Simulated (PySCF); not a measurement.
CHO₂, SMILES `O=C[O+]` (charge 1, multiplicity 3)

The numbers are results of PySCF with B3LYP-D3(BJ)/def2-TZVP, not measurements.

- highest occupied spin orbital = -18.72 eV
- total energy = -188.7347 Ha
- cost = about 27 core-seconds (a rough figure)

Bonds (Å): O1–C2 1.252, C2–O3 1.252, C2–H4 1.128. Bond angles (°): O1–C2–O3 126.4, O1–C2–H4 116.8, O3–C2–H4 116.8.
Charge +1, spin multiplicity 3.
